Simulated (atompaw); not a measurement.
# What one change does to a pseudopotential (thorium, PAW (atompaw))

| Item | Value |
| --- | --- |
| Element | thorium |
| Generator | atompaw 4.2.0.5 |
| Type | PAW |
| Functional | PBE |
| Relativity | scalar-relativistic |
| Frozen core | [Xe] 4f14 5d10 |
| Valence charge | 12 |
| Reference configuration | 5f0 6s2 6p6 6d2 7s0 7p0 (charge +2) |
| Partial waves | 6s (bound): rc 2.75 bohr; 7s (bound, empty): rc 3.00 bohr; 6p (bound): rc 2.40 bohr; 7p (bound, empty): rc 3.00 bohr; 6d (bound): rc 3.00 bohr; 6d channel at 0.1 Ry: rc 3.00 bohr; 5f (bound, empty): rc 3.00 bohr; 5f channel at 0.35 Ry: rc 2.20 bohr |
| Local potential | bessel scheme, radius 2.80 bohr |
| Core correction | smooth core density matched at 2.95 bohr |
| Augmentation charge | sinc compensation charge, radius 2.50 bohr; PAW radius 3.00 bohr; waves and projectors: custom polynom2 7 10 vanderbiltortho |

Change: core [Rn], valence charge 4; reference 5f0 6d2 7s2 7p0; waves now 7s (bound): rc 3.00 bohr; 7s channel at 3 Ry: rc 3.00 bohr; 7p (bound): rc 3.00 bohr; 7p channel at 2.4 Ry: rc 3.00 bohr; 6d (bound): rc 3.00 bohr; 6d channel at 0.45 Ry: rc 3.00 bohr; 5f (bound): rc 2.05 bohr; 5f channel at 2 Ry: rc 3.00 bohr; local potential bessel scheme, radius 2.65 bohr; core correction smooth core density matched at 2.20 bohr; augmentation sinc compensation charge, radius 2.60 bohr; PAW radius 3.00 bohr; waves and projectors: custom polynom2 7 10 vanderbiltortho.

Cutoffs: the cutoffs (Ry, on a coarse ladder) from which the occupation-weighted sum of valence levels, in a spherical-Bessel basis at the reference potential, stays within 10 and 1 mRy of its value at 400 Ry; they do not see the model core or the augmentation charge, which bear on the density cutoff.

Question: What does the change do?

Answer: The potential gets softer (25 Ry and 45 Ry → 12 Ry and 25 Ry); a bound ghost appears in p, which as a rule spoils a file; the range in which the s phases agree widens (upper end -0.8 → 1.2); the range in which the p phases agree widens (upper end 0.2 → at the end of the scan). The shells moved into the core no longer need plane waves of their own. Several settings change at once here, so the effects cannot be laid on one of them.

```tsv
quantity	base	changed
cutoff, loose	25 Ry	12 Ry
cutoff, tight	45 Ry	25 Ry
bound ghosts	none	p
s: phases at 3.02 bohr within 0.05 rad from the reference energy up to (Ry; the scan ends near 5)	-0.8	1.2
p: phases at 3.02 bohr within 0.05 rad from the reference energy up to (Ry; the scan ends near 5)	0.2	to the end of the scan
d: phases at 3.02 bohr within 0.05 rad from the reference energy up to (Ry; the scan ends near 5)	2.2	3.1
f: phases at 3.02 bohr within 0.05 rad from the reference energy up to (Ry; the scan ends near 5)	2.5	to the end of the scan
lowest overlap eigenvalue by channel	s 0.58, p 0.47, d 0.87, f 1.00	s 0.35, p 0.58, d 0.89, f 0.73
```

Changed file: The cutoffs count occupied waves only; the empty 5f level needs 21 Ry at the loose tolerance. A true bound ghost makes a file unfit for plane-wave use even where its test errors are small: the radial tests pick states by their node count and pass the ghost by. The cutoffs see the waves, projectors and local potential, not the compensation charge or the core.

Of two timed runs behind this, the shorter needed 12 s of wall time and the longer 15 s, on one thread (processor not recorded).
